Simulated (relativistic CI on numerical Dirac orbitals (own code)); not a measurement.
# Bk87+: sensitivity of the levels to the model

Base calculation: Dirac-Coulomb-Breit CI, KLI orbitals optimised for each configuration, model QED, unscaled Slater integrals.

Configuration list (outside the closed core 1s2): 2s2.2p6, 2s2.2p5.3s, 2s2.2p5.3p, 2s2.2p5.3d, 2s.2p6.3s, 2s.2p6.3p, 2s.2p6.3d, 2s2.2p5.4s, 2s2.2p5.4p, 2s2.2p5.4d, 2s2.2p5.4f, 2s2.2p4.3s2, 2s2.2p4.3s.3p, 2s2.2p5.5s, 2s2.2p4.3s.3d, 2s2.2p5.5p, 2s2.2p4.3p2, 2s2.2p5.5d, 2s2.2p5.5f, 2s2.2p5.5g, 2s2.2p4.3p.3d, 2s.2p6.4s, 2s.2p5.3s2, 2s2.2p4.3d2, 2s.2p6.4p, 2s.2p6.4d, 2s.2p6.4f, 2s.2p5.3s.3p, 2s.2p5.3s.3d, 2s.2p5.3p2, 2s.2p5.3p.3d, 2s.2p6.5s, 2s.2p6.5p, 2s.2p6.5d, 2s.2p6.5f, 2s.2p6.5g. Levels of other configurations are missing.

The lowest level and the first level of each name with at least 55 % of one term (blank where a level has no safe partner in the second run):

| Level | Base (eV) | Shift (eV) |
| --- | --- | --- |
| 2s2.2p6 1S_0 | 0.0 | 0.0 |
| 2s2.2p5.3s 3P°_2 | 14208.6 | -0.6 |
| 2s2.2p5.3s 1P°_1 | 14221.7 | -0.6 |
| 2s2.2p5.3p 3D_3 | 15873.7 | -1.0 |
| 2s2.2p5.3p 1P_1 | 15875.2 | -0.7 |
| 2s2.2p5.3p 3P_2 | 15893.9 | -1.1 |
| 2s2.2p5.3p 1S_0 | 15979.2 | +0.5 |
| 2s2.2p5.3d 3P°_0 | 16099.9 | -0.9 |
| 2s2.2p5.3d 3P°_1 | 16112.8 | -1.0 |
| 2s2.2p5.3d 3F°_4 | 16404.7 | -1.4 |
| 2s2.2p5.3d 3D°_3 | 16430.2 | -1.4 |
| 2s2.2p5.3d 1P°_1 | 16467.7 | -0.9 |
| 2s2.2p5.3s 3P°_0 | 19305.3 | -0.6 |
| 2s2.2p5.3s 3P°_1 | 19308.2 | -1.2 |

At this charge energies of transitions that change n are usually good to better than 1 %, and those within a shell (Δn = 0) to a few per cent.

**Question.** One thing was changed in a second run, which moved the levels as shown. Which?
A. valence Slater integrals scaled by 0.9
B. QED terms removed
C. configuration mixing switched off
D. Breit term removed

**Answer.** C. Configuration mixing switched off. Without mixing, levels that were pushed by configurations of the same parity and J return to their single-configuration places.

LS names give the leading component of a level, which can be under half, so a name can repeat, a term be missing and a line seem to break the LS rules.

Timing: two timed runs behind this needed 2.6 s of wall time each, on one thread (processor not recorded).
